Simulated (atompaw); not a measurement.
# Building the PAW (atompaw) potential for Pd (Z = 46) (LDA (PW92), scalar-relativistic).

| Quantity | Value |
| --- | --- |
| Element | Pd (Z = 46) |
| Generator | atompaw 4.2.0.5 |
| Type | PAW |
| Functional | LDA (PW92) |
| Relativity | scalar-relativistic |
| Frozen core | [Ar] 3d10 |
| Valence charge | 18 |
| Reference configuration | 4s2 4p6 4d10 5s0 5p0 |
| Partial waves | 4s (bound): rc 1.15 bohr; 5s (bound, empty): rc 2.25 bohr; 4p (bound): rc 1.50 bohr; 5p (bound, empty): rc 2.25 bohr; 4d (bound): rc 2.25 bohr; 4d channel at 4.9 Ry: rc 2.25 bohr |
| Local potential | bessel scheme, radius 2.05 bohr |
| Core correction | smooth core density matched at 1.70 bohr |
| Augmentation charge | besselshape compensation charge, radius 1.85 bohr; PAW radius 2.25 bohr; waves and projectors: custom rrkj gramschmidtortho |

All-electron outer shells of the reference configuration (LDA (PW92), scalar-relativistic, ld1.x):

```tsv
shell	level (eV)	outermost node (bohr)	outermost maximum (bohr)
3p	-515.81	0.15	0.34
3d	-325.95	–	0.28
4s	-85.44	0.45	0.85
4p	-51.36	0.46	0.91
4d	-4.31	0.45	1.10
5s	-3.61	1.15	2.64
5p	-0.36	1.31	4.09
```

What the tests gave:

- Cutoffs needed: 40 Ry and 90 Ry (the cutoffs (Ry, on a coarse ladder) from which the occupation-weighted sum of valence levels, in a spherical-Bessel basis at the reference potential, stays within 10 and 1 mRy of its value at 400 Ry)
- Ghost test: no extra level below or beside the all-electron valence levels (s, p, d, f tested) (spherical-Bessel basis up to 400 Ry, 20 bohr box)
- Lowest eigenvalue of the overlap operator: 0.42 (s channel)
- Overlap eigenvalues printed by atompaw (projector basis): 0.278, 0.579, 0.689, 17.9, 29.7, 347
- Share of each valence orbital outside the PAW sphere: 4s 0 %, 5s 80 %, 4p 1 %, 5p 96 %, 4d 17 %

Generation and tests took about 7 s on one core of a shared server CPU.
